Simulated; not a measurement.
Reactions of CH₈BClSi₂, SMILES `CB[SiH]([SiH3])Cl`.

Program: an electronic-structure code. Geometries: PBE0-D4/def2-TZVP. ΔE: electronic, gas phase. CBS: MP2 limit from def2 TZ/QZ plus the TZ coupled-cluster correction, frozen cores. This one scheme is used for every species. Elements past krypton have def2 core potentials. For In, Sn outer-core shells are correlated without core-valence functions, which leaves a few kJ/mol of doubt a bond. Each species was taken in one conformer, which may not be the lowest. Close contacts that the SMILES don't draw, and that count in the energies: Cl···B 2.25 Å in `B[SiH2][SiH](C)Cl`.

```
                                                                           reaction  CCSD(T)/CBS(def2) (kJ/mol)
                                     `CB[SiH]([SiH3])Cl` + H₂ → `CB[SiH2]Cl` + SiH₄                          -9
                           `CB[SiH]([SiH3])Cl` + `FCS` → `CBSCF` + `[SiH3][SiH2]Cl`                           ?
                               `CB[SiH]([SiH3])Cl` + H₂O → `CB[SiH](O)[SiH3]` + HCl                           ?
                              `CB[SiH]([SiH3])Cl` + H–F → `F[SiH]([SiH3])Cl` + `BC`                        -137
                        `CB[SiH]([SiH3])Cl` + `CCCF` → `FC[SiH]([SiH3])Cl` + `CBCC`                         -15
                              `CB[SiH]([SiH3])Cl` + NH₃ → `N[SiH]([SiH3])Cl` + `BC`                         -65
                                          `CB[SiH]([SiH3])Cl` → `B[SiH2][SiH](C)Cl`                           ?
       `CB[SiH]([SiH3])Cl` + `[NH2][Sn][SH]` → `C[S][Sn][NH2]` + `B[SiH]([SiH3])Cl`                          76
`CB[SiH]([SiH3])Cl` + `[OH][In]([F])[SH]` → `[F][In]([SH])[O][SiH3]` + `CB[SiH2]Cl`                         -89
                                         `CB[SiH]([SiH3])Cl` → `[SiH3]C([SiH3])BCl`                         -42
```

(1) Fill in the missing values. (Best estimate.)

Largest T1 diagnostic: 0.016, for `[NH2][Sn][SH]`.

## Answers

(1) The program gave: `CB[SiH]([SiH3])Cl` + `FCS` → `CBSCF` + `[SiH3][SiH2]Cl`: -107.2 kJ/mol; `CB[SiH]([SiH3])Cl` + H₂O → `CB[SiH](O)[SiH3]` + HCl: +26.5 kJ/mol; `CB[SiH]([SiH3])Cl` → `B[SiH2][SiH](C)Cl`: +12.7 kJ/mol.

Wall times of runs on species here (2 to 14 atoms): PBE0-D4/def2-TZVP relaxation (25 runs), 0.15 s to 1.9 min each; PBE0-D4/def2-TZVP vibrational analysis (18 runs), 0.15 s to 4.4 min each. They ran on 2 to 4 threads of various AMD EPYC, Arm Neoverse and Intel Xeon processors (where recorded). Some hosts were shared, so the times are rough. The program was a development build.
